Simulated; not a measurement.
Several settings on one geometry of InH2(OEt) (C2H7InO) (that of the charge 0 singlet, r2SCAN-D4/def2-SVP). The program on 4 threads of Arm Neoverse V2 on a shared host; times are rough.

```xyz
11

In    1.085    1.631   -0.976
H     2.678    2.210   -1.218
H    -0.471    2.160   -1.473
O     1.245   -0.025    0.149
C     0.289   -0.914    0.650
C    -1.151   -0.605    0.275
H     0.538   -1.939    0.303
H     0.373   -0.944    1.758
H    -1.841   -1.351    0.704
H    -1.456    0.388    0.648
H    -1.287   -0.611   -0.820
```

Totals from different functionals, basis sets or treatments of relativity can't be compared as stabilities.

In the def2 sets In takes a core potential; there is no spin–orbit coupling. Correlated methods freeze 12 core orbitals.

The spins typed aren't always the lowest for that charge.

(1) Give the basis size and estimate the energy, ⟨S²⟩ and time of these runs.

| run | method | charge | state | further keys |
| --- | --- | --- | --- | --- |
| 1 | UKS ωPBEh/def2-SVP | -1 | doublet | scf: {omitted_lower_state_checks: [starts]}; forces asked |
| 2 | UKS r2SCAN, rpa/def2-mTZVP | 0 | singlet | electrons: outside_noble_gas; scf: {omitted_lower_state_checks: [starts]} |
| 3 | RKS r2SCAN50/def2-SVPD | 0 | singlet | point_charges: [{charge: -1.00, position_ang: [6.880, 0.221, 0.165]}]; scf: {lower_state_search: light}; forces asked |
| 4 | RKS r2SCAN, rpa/def2-mTZVP | 0 | singlet | fitting: {mean_field: def2-universal-jkfit}; electrons: outside_noble_gas; scf: {lower_state_search: light} |

Results:

(1) 
| run | functions | energy (Eh) | ⟨S²⟩ | wall time |
| --- | --- | --- | --- | --- |
| 1 | 103 | -345.4603 | 0.75 | 2.7 s |
| 2 | 119 | -344.7062 | 0.00 | 6 s |
| 3 | 151 | -345.5208 | – | 4.6 s |
| 4 | 119 | -344.7047 | – | 3.6 s |

The highest occupied level of an anion often lies above zero with these methods, and sets without diffuse functions describe the outer electron poorly.
